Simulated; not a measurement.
Reactions of `[AlH2][SiH]([SiH3])[SiH3]`.

Program: an electronic-structure code. Geometries: PBE0-D4/def2-TZVP. ΔE: electronic, gas phase. CCSD(T)/CBS adds triple-zeta CCSD(T) − MP2 to the extrapolated MP2 energy (def2 sets, frozen cores). This one scheme is used for every species. DFT in def2-TZVPP. Elements past krypton have def2 core potentials. For Sn outer-core shells are correlated without core-valence functions, which leaves a few kJ/mol of doubt a bond. Each species was taken in one conformer, which may not be the lowest.

```csv
reaction,CCSD(T)/CBS(def2) (kJ/mol)
`[AlH2][SiH]([SiH3])[SiH3]` + `[NH2][AlH2]` → `[AlH2][NH][AlH2]` + `[SiH3][SiH2][SiH3]`,?
`[AlH2][SiH]([SiH3])[SiH3]` + `C=CCOC=O` → `C=CC[O][AlH2]` + `O=C[SiH]([SiH3])[SiH3]`,-53
`[AlH2][SiH]([SiH3])[SiH3]` + `CF` → `FC[SiH]([SiH3])[SiH3]` + `[AlH3]`,51
`[AlH2][SiH]([SiH3])[SiH3]` + `C=C` → `C=C[SiH]([SiH3])[SiH3]` + `[AlH3]`,28
`[AlH2][SiH]([SiH3])[SiH3]` + `CC[SiH](F)[SiH3]` → `C[SiH]([SiH3])[SiH3]` + `F[SiH]([SiH3])[CH2][AlH2]`,?
`[AlH2][SiH]([SiH3])[SiH3]` + `[OH][SnH2][F]` → `F[SiH]([SiH3])[SiH3]` + `[OH][SnH2][AlH2]`,-58
`[AlH2][SiH]([SiH3])[SiH3]` + `OC=S` → `[AlH2][O]C=S` + `[SiH3][SiH2][SiH3]`,?
`[AlH2][SiH]([SiH3])[SiH3]` + `O[SiH3]` → `[AlH2][SiH]([SiH3])O[SiH3]` + SiH₄,-65
`[AlH2][SiH]([SiH3])[SiH3]` + H–F → `F[SiH]([SiH3])[SiH3]` + `[AlH3]`,-80
`[AlH2][SiH]([SiH3])[SiH3]` → `[AlH2][SiH2][SiH3]` + `[SiH2]`,254
```

Question: Fill in the missing values. (An estimate is asked.)

Answer: The calculation gave: `[AlH2][SiH]([SiH3])[SiH3]` + `[NH2][AlH2]` → `[AlH2][NH][AlH2]` + `[SiH3][SiH2][SiH3]`: -76.9 kJ/mol; `[AlH2][SiH]([SiH3])[SiH3]` + `CC[SiH](F)[SiH3]` → `C[SiH]([SiH3])[SiH3]` + `F[SiH]([SiH3])[CH2][AlH2]`: -45.2 kJ/mol; `[AlH2][SiH]([SiH3])[SiH3]` + `OC=S` → `[AlH2][O]C=S` + `[SiH3][SiH2][SiH3]`: -117.2 kJ/mol.

Largest T1 diagnostic: 0.018, for `[AlH2][O]C=S`.

Wall-clock times of runs on species here (2 to 15 atoms): PBE0-D4/def2-TZVPP single point (26 runs), 0.15 to 6 s each on 2 to 4 threads, plus one NVIDIA H100 GPU for 2 of the runs; PBE0-D4/def2-TZVP vibrational analysis (20 runs), 0.9 s to 4.4 min each on 2 to 4 threads. They ran on various AMD EPYC, Arm Neoverse and Intel Xeon processors (where recorded). Some hosts and some GPUs were shared with other jobs. The program was a development build.
